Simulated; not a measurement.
`C/C=[CH]/[GeH3]` and `S/C=[CH]\[GeH3]` differ in one atom or group (the configuration at the double bond changes too).

PBE0-D4/def2-TZVP geometries, multiplicity 1. Each molecule was computed in one conformer, which needn't be the lowest.

Scalar relativity is left out up to krypton.

```
                             property  `C/C=[CH]/[GeH3]`
    LUMO energy (PBE/def2-TZVPP) / eV              -1.02
HOMO–LUMO gap (B3LYP/def2-TZVPP) / eV               7.02
HOMO energy (ωB97M-V/def2-TZVPP) / eV              -9.67
  LUMO energy (B3LYP/def2-TZVPP) / eV              -0.23
   LUMO energy (PBE0/def2-TZVPP) / eV              -0.01
    HOMO energy (PBE/def2-TZVPP) / eV              -6.36
```

(1) Give the same properties after the change, and the shifts. (An estimate is asked.)

Answers

(1) Computed: 
```
                             property  `S/C=[CH]\[GeH3]`  shift
    LUMO energy (PBE/def2-TZVPP) / eV              -1.35  -0.33
HOMO–LUMO gap (B3LYP/def2-TZVPP) / eV               5.80  -1.22
HOMO energy (ωB97M-V/def2-TZVPP) / eV              -8.76   0.91
  LUMO energy (B3LYP/def2-TZVPP) / eV              -0.64  -0.41
   LUMO energy (PBE0/def2-TZVPP) / eV              -0.44  -0.43
    HOMO energy (PBE/def2-TZVPP) / eV              -5.59   0.77
```

With PBE0 the HOMO rises by 0.80 eV and the LUMO falls by 0.43 eV, so the gap narrows by about 1.23 eV. PBE moves the HOMO by 0.77 eV and ωB97M-V by 0.91 eV.

Positive LUMOs are unbound, so they and the gaps depend on the basis.

B3LYP here is the variant with VWN-RPA as its local correlation; programs differ in this.

Wall times of runs on species here (10 to 12 atoms): PBE0-D4/def2-TZVPP single point (2 runs), 2.5 to 4.1 s each; B97M-V/def2-TZVPP single point (2 runs), 6 to 11 s each; wB97M-V/def2-TZVPP single point (2 runs), 8.5 to 12 s each; PBE0-D4/def2-TZVP relaxation (2 runs), 27 to 29 s each; PBE0-D4/def2-TZVP vibrational analysis (2 runs), 1.8 to 2.7 min each. They ran on 4 threads of Arm Neoverse V1 or Intel Xeon at 2.8 GHz. The hosts were shared with other jobs. The program was a development build.
